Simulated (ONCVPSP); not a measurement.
## Pseudopotential generation for Ga: ONCV, PBEsol, fully relativistic.

Input for ONCVPSP 4.0.1:

```
# ATOM AND REFERENCE CONFIGURATION
# atsym  z   nc   nv     iexc    psfile
  Ga 31.00    5    3  -116133      upf
#
#   n    l    f
    1    0    2.00
    2    0    2.00
    2    1    6.00
    3    0    2.00
    3    1    6.00
    3    2   10.00
    4    0    2.00
    4    1    1.00
#
# PSEUDOPOTENTIAL AND OPTIMIZATION
# lmax
    2
#
#   l,   rc,      ep,       ncon, nbas, qcut
    0    1.90    0.00    4    7    4.10
    1    2.35    0.00    4    8    3.90
    2    1.15    0.00    4    9   13.30
#
# LOCAL POTENTIAL
# lloc, lpopt,  rc(5),   dvloc0
    2    5    1.15    0.00
#
# VANDERBILT-KLEINMAN-BYLANDER PROJECTORs
# l, nproj, debl
    0    1    0.50
    1    2    2.60
    2    0    2.30
#
# MODEL CORE CHARGE
# icmod, fcfact, rcfact
    3    6.00    1.75
#
# LOG DERIVATIVE ANALYSIS
# epsh1, epsh2, depsh
   -2.00    5.00    0.02
#
# OUTPUT GRID
# rlmax, drl
    6.00    0.01
#
# TEST CONFIGURATIONS
# ncnf
    4
# nvcnf
#   n    l    f
    3
    3    2   10.00
    4    0    2.00
    4    1    0.00
#
    3
    3    2   10.00
    4    0    1.00
    4    1    0.00
#
    3
    3    2   10.00
    4    0    0.00
    4    1    0.00
#
    3
    3    2   10.00
    4    0    1.00
    4    1    1.00
#
```

Command:

```bash
oncvpspr.x < Ga.dat > Ga.out
```

Resulting log (shortened: citation, most of the input echo, consistency checks and plot data are left out):

```
ONCVPSP  (Optimized Norm-Conservinng Vanderbilt PSeudopotential)
relativistic version 4.0.1

#   n    l    f        energy (Ha)
    1    0    2.00    -3.7551295D+02
    2    0    2.00    -4.6330807D+01
    2    1    6.00    -4.0010306D+01    -4.1025229D+01
    3    0    2.00    -5.4290349D+00
    3    1    6.00    -3.5819367D+00    -3.7152748D+00
    3    2   10.00    -6.9726764D-01    -7.1424092D-01
    4    0    2.00    -3.2932324D-01
    4    1    1.00    -9.3066087D-02    -9.7414308D-02

Reference configufation results
  iterations    32
  all-electron total energy (Ha)   -1.94253981D+03

Begin loop to  construct optimized pseudo wave functions
and semi-local pseudopoentials for all angular momenta

Calculating optimized projector #   1

 for l=   0

    Fraction of norm inside rc  0.352149
    Optimizing pswf for qcut=   4.10 a_B^-1,  ecut=   8.40 Ha
    Residual kinetic energy error=  3.49D-04 Ha

    Energy error per electron        Cutoff
         Ha          eV             Ha
         0.01000     0.27211        4.90
         0.00100     0.02721        7.29
         0.00010     0.00272       15.14
         0.00001     0.00027       31.19

   Wellstate for l =  1  n =  6 kap= -2
     eigenvalue =   2.5069
     asymptotic potential =   3.0069
     half-point radius =  3.8847

Calculating optimized projector #   1

 for l=   1

    Fraction of norm inside rc  0.264530
    Optimizing pswf for qcut=   3.89 a_B^-1,  ecut=   7.57 Ha
    Residual kinetic energy error=  3.87D-05 Ha

    Energy error per electron        Cutoff
         Ha          eV             Ha
         0.01000     0.27211        1.35
         0.00100     0.02721        2.74
         0.00010     0.00272        6.58
         0.00001     0.00027       19.66

Calculating optimized projector #   2

 for l=   1

    Fraction of norm inside rc  0.183390
    Optimizing pswf for qcut=   3.89 a_B^-1,  ecut=   7.57 Ha
    Residual kinetic energy error=  3.97D-03 Ha

    Energy error per electron        Cutoff
         Ha          eV             Ha
         0.01000     0.27211        6.68
         0.00100     0.02721        9.38
         0.00010     0.00272       38.07
         0.00001     0.00027       47.47

   Wellstate for l =  1  n =  6 kap=  1
     eigenvalue =   2.5026

Calculating optimized projector #   1

 for l=   1

    Fraction of norm inside rc  0.278977
    Optimizing pswf for qcut=   3.89 a_B^-1,  ecut=   7.57 Ha
    Residual kinetic energy error=  4.03D-05 Ha

    Energy error per electron        Cutoff
         Ha          eV             Ha
         0.01000     0.27211        1.40
         0.00100     0.02721        2.68
         0.00010     0.00272        6.59
         0.00001     0.00027       20.30

Calculating optimized projector #   2

 for l=   1

    Fraction of norm inside rc  0.186656
    Optimizing pswf for qcut=   3.89 a_B^-1,  ecut=   7.57 Ha
    Residual kinetic energy error=  3.96D-03 Ha

    Energy error per electron        Cutoff
         Ha          eV             Ha
         0.01000     0.27211        6.66
         0.00100     0.02721        9.40
         0.00010     0.00272       38.75
         0.00001     0.00027       47.75

Calculating optimized projector #   1

 for l=   2

    Fraction of norm inside rc  0.818700
    Optimizing pswf for qcut=  13.29 a_B^-1,  ecut=  88.31 Ha
    Residual kinetic energy error=  1.34D-05 Ha

    Energy error per electron        Cutoff
         Ha          eV             Ha
         0.01000     0.27211       63.46
         0.00100     0.02721       73.61
         0.00010     0.00272       81.37
         0.00001     0.00027       97.81

Calculating optimized projector #   1

 for l=   2

    Fraction of norm inside rc  0.822768
    Optimizing pswf for qcut=  13.29 a_B^-1,  ecut=  88.31 Ha
    Residual kinetic energy error=  1.37D-05 Ha

    Energy error per electron        Cutoff
         Ha          eV             Ha
         0.01000     0.27211       63.57
         0.00100     0.02721       73.68
         0.00010     0.00272       81.43
         0.00001     0.00027       98.48

Construct Vanderbilt / Kleinmman-Bylander projectors

B matrix Hermiticity error, ll=  1  kap= -2
   1   2   -8.5422D-05

  Orthonormal projector coefficients  1.0102E+01  4.9192E-01

B matrix Hermiticity error, ll=  1  kap=  1
   1   2   -8.6926D-05

  Orthonormal projector coefficients  1.0267E+01  4.9674E-01

 Orthonormal scalar projector coefficients, l =  1
  1.0157E+01  4.9360E-01  2.9270E-04  6.9651E-05

 Orthonormal spin-orbit projector coefficients, l =  1
 -1.6322E-01  5.2523E-02 -8.2200E-03  5.8016E-03

 Orthonormal scalar projector coefficients, l =  2

 Orthonormal spin-orbit projector coefficients, l =  2

Model core correction analysis
  based on d2Exc/dn_idn_j

d2excae - all-electron derivatives

   -2.558576D-02   -5.088320D-03   -2.098989D-03
   -5.087911D-03   -2.744546D-02   -2.058439D-02
   -2.098873D-03   -2.058243D-02   -2.426439D-02

d2excps - pseudofunction derivatives with no core correction

   -4.831228D-02   -6.599418D-03   -2.589839D-03
   -6.598566D-03   -3.344511D-02   -2.485222D-02
   -2.589574D-03   -2.484776D-02   -2.956540D-02

rms 2nd derivative error    8.313615E-03

rmatch, rhocmatch    0.5444   48.6694

Teter function model core charge with specified parameters

d2excps - pseudofunction derivatives with core correction

   -2.553002D-02   -6.121919D-03   -2.419497D-03
   -6.121108D-03   -3.325348D-02   -2.479155D-02
   -2.419215D-03   -2.478704D-02   -2.954672D-02

rms 2nd derivative error    3.322636E-03

Pseudoatom total energy  -76.022640

Diagnostic tests using Vanderbilt-Kleinman-Bylander pseudopotentials
  relativistic with J = L +/- 1/2 projectors

   l  kap   rcore       rmatch      e in        delta e    norm test   slope test

   0  -1   1.9004948   1.9581979  -0.3293232  -0.0000015   0.9999999   1.0000369

   1  -2   2.3571867   2.4287560  -0.0930661  -0.0000000   1.0000664   1.0000011
   1   1   2.3571867   2.4287560  -0.0974143  -0.0000000   0.9998829   1.0000543
   1  -2   2.3571867   2.4287560   2.5069339   0.0000319   1.0001092   1.0001092
   1   1   2.3571867   2.4287560   2.4963268   0.0000328   1.0001055   1.0001055

   2  -3   1.1567361   1.1918571  -0.6972676  -0.0067667   1.0024010   0.9975504
   2   2   1.1567361   1.1918571  -0.7142409   0.0102066   0.9963726   1.0036686

Diagnostic tests using Vanderbilt-Kleinman-Bylander pseudopotentials
  relativistic with scalar and spin-orbit non-local projectors

   l  kap   rcore       rmatch      e in        delta e    norm test   slope test

   0  -1   1.9004948   1.9581979  -0.3293232  -0.0000015   0.9999999   1.0000369

   1  -2   2.3571867   2.4287560  -0.0930661  -0.0000079   1.0000406   1.0006983
   1   1   2.3571867   2.4287560  -0.0974143  -0.0000083   0.9998545   1.0012162
   1  -2   2.3571867   2.4287560   2.5069339  -0.0000236   1.0001331   1.0001331
   1   1   2.3571867   2.4287560   2.4963268  -0.0000253   1.0001298   1.0001298

   2  -3   1.1567361   1.1918571  -0.6972676  -0.0067667   1.0024010   0.9975504
   2   2   1.1567361   1.1918571  -0.7142409   0.0102066   0.9963726   1.0036686

Ghost test for J = L + 1/2

 Testing for bound ghosts
   n   l    E NL Schr. Eq   E Basis Diag.   E Cutoff

       0                      -13.701628     34.59  WARNING - GHOST(-)
   1   0       -0.329325       -0.323344     34.59

       1                       -0.248477     54.14  WARNING - GHOST(-)
   2   1       -0.093066       -0.082646     54.14

 Testing for highly-localized positive-energy ghosts
       l    <radius>/rc     E Basis Diag.   E Cutoff

Ghost test for J = L - 1/2

 Testing for bound ghosts
   n   l    E NL Schr. Eq   E Basis Diag.   E Cutoff

       0                      -13.701628     34.59  WARNING - GHOST(-)
   1   0       -0.329325       -0.323344     34.59

   2   1       -0.097414       -0.087789     54.14

 Testing for highly-localized positive-energy ghosts
       l    <radius>/rc     E Basis Diag.   E Cutoff

       1        0.205829       -0.029129     54.14  WARNING - GHOST(+)

Test configuration 0

   n   l kap    f        eae           eps        diff
   1   0  -1  2.0000 -375.51294564
   2   0  -1  2.0000  -46.33080749
   2   1  -2  4.0000  -40.01030627
   2   1   1  2.0000  -41.02522929
   3   0  -1  2.0000   -5.42903488
   3   1  -2  4.0000   -3.58193666
   3   1   1  2.0000   -3.71527481
   3   2  -3  6.0000   -0.69726764   -0.70403436   -6.77E-03
   3   2   2  4.0000   -0.71424092   -0.70403436    1.02E-02
   4   0  -1  2.0000   -0.32932324   -0.32932470   -1.47E-06
   4   1  -2  0.6667   -0.09306609   -0.09306611   -2.28E-08
   4   1   1  0.3333   -0.09741431   -0.09741435   -4.46E-08

    Total energies and differences
      AE_ref= -1.94253981E+03  AE_tst= -1.94253981E+03  dif=  0.00E+00
      PS_ref= -7.60226402E+01  PS_tst= -7.60226402E+01  dif= -1.71E-13
      PSP excitation error=  1.71E-13

Test configuration 1

psatom_r: WARNING lschvkbb convergence error n,l,kap,iter=   2   1   1

ea(ii),et,emin,emax -1.777775E-01 -1.836890E-01 -1.836890E-01 -1.836890E-01
run_config_r: WARNING for fully non-local PS atom,
 WARNING no output for configuration 2

Test configuration 2

psatom_r: WARNING lschvkbb convergence error n,l,kap,iter=   2   1   1

ea(ii),et,emin,emax -1.558654E-01 -1.666312E-01 -1.666312E-01 -1.666312E-01
run_config_r: WARNING for fully non-local PS atom,
 WARNING no output for configuration 3

Test configuration 3

psatom_r: WARNING lschvkbb convergence error n,l,kap,iter=   2   1  -2

ea(ii),et,emin,emax -1.014041E-01 -1.115445E-01 -1.115445E-01 -1.115445E-01
run_config_r: WARNING for fully non-local PS atom,
 WARNING no output for configuration 4

Test configuration 4

psatom_r: WARNING lschvkbb convergence error n,l,kap,iter=   2   1   1

ea(ii),et,emin,emax -1.534975E-01 -1.598476E-01 -1.598476E-01 -1.598476E-01
run_config_r: WARNING for fully non-local PS atom,
 WARNING no output for configuration 5
```

Note: ghosts flagged at negative energy: s at -372.8 eV, p3/2 at -6.8 eV, p1/2 at -0.79 eV; no localised positive-energy state flagged. A true bound ghost makes a file unfit for plane-wave use. The potential misses its own reference levels by up to 0.3 eV.

The run took about 4 s on one core of a shared server CPU.
